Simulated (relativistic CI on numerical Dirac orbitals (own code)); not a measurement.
## Electric-dipole lines of Bk61+

These numbers are calculated, not measured: Dirac-Coulomb-Breit CI, KLI orbitals optimised for each configuration, a model potential for QED, unscaled Slater integrals (own radial code, finite nucleus).

Configuration list (outside the closed core [Ar] 3d10): 4s2.4p6, 4s2.4p5.4d, 4s2.4p5.4f, 4s.4p6.4d, 4s.4p6.4f, 4s2.4p5.5s, 4p6.4d.4f, 4p6.4d2, 4p5.4d3, 4p5.4d2.4f, 4p5.4d2.5s, 4p6.4f2, 4p5.4d.4f2, 4p5.4f3, 4p5.4f2.5s. Double excitations out of closed p, d and f shells are left out; levels of such configurations are missing from the list, as are those of other unlisted configurations, and high levels can miss mixing partners.

| λ vac (Å) | Lower | Upper | A (s⁻¹) | log gf | S velocity/length |
| --- | --- | --- | --- | --- | --- |
| 8.7947 | 4s2.4p6 1S_0 [1] | 4s2.4p5.5s 1P°_1 [35] | 2.17e+13 | -0.12 | 0.96 |
| 18.411 | 4s2.4p6 1S_0 [1] | 4s2.4p5.4d 3D°_1 [19] | 1.30e+13 | 0.30 | 0.84 |
| 20.554 | 4s2.4p5.4d 1D°_2 [7] | 4s.4p6.4d 1D_2 [25] | 4.56e+12 | 0.16 | 0.91 |
| 20.780 | 4s2.4p5.4f 1F_3 [15] | 4s.4p6.4f 1F°_3 [33] | 3.98e+12 | 0.26 | 0.96 |
| 20.782 | 4s2.4p5.4d 3F°_3 [4] | 4s.4p6.4d 3D_2 [23] | 7.69e+12 | 0.40 | 0.96 |
| 20.824 | 4s2.4p5.4f 3G_5 [14] | 4s.4p6.4f 3F°_4 [32] | 7.12e+12 | 0.62 | 0.88 |
| 20.825 | 4s2.4p5.4d 3D°_3 [8] | 4s.4p6.4d 1D_2 [25] | 3.46e+12 | 0.05 | 0.94 |
| 20.838 | 4s2.4p5.4f 3G_4 [12] | 4s.4p6.4f 3F°_3 [31] | 7.26e+12 | 0.52 | 0.89 |
| 20.853 | 4s2.4p5.4d 3F°_4 [6] | 4s.4p6.4d 3D_3 [24] | 6.87e+12 | 0.50 | 0.98 |
| 20.859 | 4s2.4p5.4d 3P°_1 [3] | 4s.4p6.4d 3D_1 [22] | 5.12e+12 | 0.00 | 0.89 |
| 20.862 | 4s2.4p5.4d 3D°_2 [5] | 4s.4p6.4d 3D_2 [23] | 2.97e+12 | -0.01 | 0.90 |
| 20.925 | 4s2.4p5.4f 3D_2 [11] | 4s.4p6.4f 3F°_2 [30] | 3.65e+12 | 0.08 | 0.99 |
| 21.015 | 4s2.4p5.4f 3F_3 [13] | 4s.4p6.4f 3F°_3 [31] | 2.87e+12 | 0.12 | 0.99 |
| 21.017 | 4s2.4p5.4f 1D_2 [17] | 4s.4p6.4f 1F°_3 [33] | 3.46e+12 | 0.21 | 0.97 |
| 21.026 | 4s2.4p5.4d 3D°_2 [5] | 4s.4p6.4d 3D_1 [22] | 4.67e+12 | -0.03 | 0.96 |
| 21.184 | 4s2.4p5.4f 3F_4 [16] | 4s.4p6.4f 3F°_4 [32] | 3.02e+12 | 0.26 | 0.99 |
| 21.271 | 4s2.4p5.4d 3D°_3 [8] | 4s.4p6.4d 3D_3 [24] | 3.06e+12 | 0.16 | 0.94 |
| 21.783 | 4s2.4p5.4d 1P°_1 [9] | 4s.4p6.4d 1D_2 [25] | 2.94e+12 | 0.02 | 1.00 |
| 31.455 | 4p6.4d2 3F_2 [36] | 4p6.4d.4f 3G°_3 [83] | 5.15e+12 | 0.73 | 0.92 |
| 32.068 | 4p6.4d2 3F_3 [38] | 4p6.4d.4f 3G°_4 [119] | 2.38e+12 | 0.52 | 0.94 |
| 32.862 | 4p6.4d2 1G_4 [40] | 4p6.4d.4f 3G°_5 [118] | 1.86e+12 | 0.52 | 0.97 |
| 33.481 | 4s2.4p5.4d 3D°_2 [5] | 4s2.4p5.4f 3F_3 [13] | 9.52e+11 | 0.05 | 0.97 |
| 33.728 | 4s2.4p5.4d 3F°_3 [4] | 4s2.4p5.4f 3G_4 [12] | 1.15e+12 | 0.25 | 1.03 |
| 34.780 | 4s2.4p6 1S_0 [1] | 4s2.4p5.4d 1P°_1 [9] | 2.86e+12 | 0.19 | 0.72 |
| 34.930 | 4p6.4d2 1G_4 [40] | 4p5.4d3 1F°_3 [114] | 2.46e+12 | 0.50 | 0.90 |
| 35.220 | 4p6.4d2 3F_4 [44] | 4p5.4d3 3F°_4 [135] | 2.97e+12 | 0.70 | 0.81 |
| 37.147 | 4p6.4d2 3F_4 [44] | 4p6.4d.4f 3G°_5 [132] | 1.74e+12 | 0.60 | 0.97 |
| 39.439 | 4s2.4p5.4d 1D°_2 [7] | 4s2.4p5.4f 1F_3 [15] | 6.39e+11 | 0.02 | 0.90 |
| 39.523 | 4s2.4p5.4d 3F°_4 [6] | 4s2.4p5.4f 3G_5 [14] | 7.72e+11 | 0.30 | 1.05 |
| 39.719 | 4s2.4p5.4d 3D°_3 [8] | 4s2.4p5.4f 3F_4 [16] | 7.03e+11 | 0.18 | 0.96 |

Terms are leading LS components. Brackets give the number of a level in order of energy, since labels repeat. The list gives strong lines, with weight on those to low levels, among the lowest 200 of 1757 levels, so that lines to higher ones, which can be the strongest, are missing. Levels whose partners in the same complex of configurations lie outside the list can be far off, and so can their lines. Rates are taken at the computed energies, electric ones in the length gauge. A velocity-to-length ratio far from 1 marks an uncertain rate.

At this charge energies of transitions that change n are usually good to better than 1 %, and those within a shell (Δn = 0) to a few per cent.

LS names give the leading component of a level, which can be under half, so a name can repeat, a term be missing and a line seem to break the LS rules.

Time and hardware: the calculation behind this took 1.5 s of wall time on one thread of Arm Neoverse V1. The host was shared, so the time is rough.
